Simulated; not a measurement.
Reactions of H$_{5}$InN$_{2}$S (`[NH2][In]([NH2])[SH]`).

Program: an electronic-structure code. Geometries: PBE0-D4/def2-TZVP. ΔE: electronic, gas phase. CCSD(T)/CBS is the MP2 limit (def2-TZVPP, def2-QZVPP) plus CCSD(T) − MP2 in def2-TZVPP, frozen cores. Functionals use def2-TZVPP. B3LYP here is the variant with VWN-RPA as its local correlation; programs differ in this. def2 core potentials past Kr. For Br, Ge, In outer-core shells are correlated without core-valence functions, which leaves a few kJ/mol of doubt a bond. Scalar relativity is left out up to krypton. Each species was taken in one conformer, which may not be the lowest.

```csv
reaction,CCSD(T)/CBS(def2) (kJ/mol)
`[NH2][In]([NH2])[SH]` + `OB(F)Br` → `[NH2][In]([SH])[Br]` + `NB(O)F`,?
`[NH2][In]([NH2])[SH]` + `CCCF` → `[NH2][InH][NH2]` + `FCCCS`,?
`[NH2][In]([NH2])[SH]` + `[NH2][GeH2][F]` → `[NH2][In]([NH2])[NH2]` + `[F][GeH2][SH]`,57
`[NH2][In]([NH2])[SH]` + `C[O][Ge][SH]` → `C[O][In]([NH2])[SH]` + `[NH2][Ge][SH]`,-6
`[NH2][In]([NH2])[SH]` + `C[CH2][In]([F])[F]` → `C[CH2][In]([NH2])[SH]` + `[NH2][In]([F])[F]`,14
`[NH2][In]([NH2])[SH]` + `[SiH3][O][Ge][O][SiH3]` → `[NH2][In]([SH])[O][SiH3]` + `[NH2][Ge][O][SiH3]`,-6
`[NH2][In]([NH2])[SH]` + `CO[Si](O)(Cl)Cl` → `[NH2][In]([NH2])[OH]` + `CO[Si](S)(Cl)Cl`,?
`[NH2][In]([NH2])[SH]` + `SB(S)Br` → `[NH2][In]([NH2])[Br]` + `SB(S)S`,-39
`[NH2][In]([NH2])[SH]` + `[OH][Al]([F])[Br]` → `[NH2][In]([OH])[SH]` + `[NH2][Al]([F])[Br]`,18
`[NH2][In]([NH2])[SH]` + `C=NB(O)F` → `[NH2][In]([F])[SH]` + `C=NB(N)O`,-8
```

Problem. Fill in the missing values. (Estimate.)

Solution. Computed: `[NH2][In]([NH2])[SH]` + `OB(F)Br` → `[NH2][In]([SH])[Br]` + `NB(O)F`: -156.5 kJ/mol; `[NH2][In]([NH2])[SH]` + `CCCF` → `[NH2][InH][NH2]` + `FCCCS`: +138.3 kJ/mol; `[NH2][In]([NH2])[SH]` + `CO[Si](O)(Cl)Cl` → `[NH2][In]([NH2])[OH]` + `CO[Si](S)(Cl)Cl`: +116.3 kJ/mol.

Largest T1 diagnostic: 0.016, for `[NH2][In]([F])[F]`.

Wall-clock times of runs on species here (5 to 13 atoms): PBE0-D4/def2-TZVPP single point (31 runs), 1.1 to 15 s each on 2 to 4 threads, plus one NVIDIA H100 GPU for 4 of the runs; PBE0-D4/def2-TZVP vibrational analysis (26 runs), 29 s to 7.2 min each on 2 to 4 threads, plus one NVIDIA H100 GPU for one of the runs. They ran on various AMD EPYC, Arm Neoverse and Intel Xeon processors (where recorded). Some hosts and some GPUs were shared with other jobs. The program was a development build.
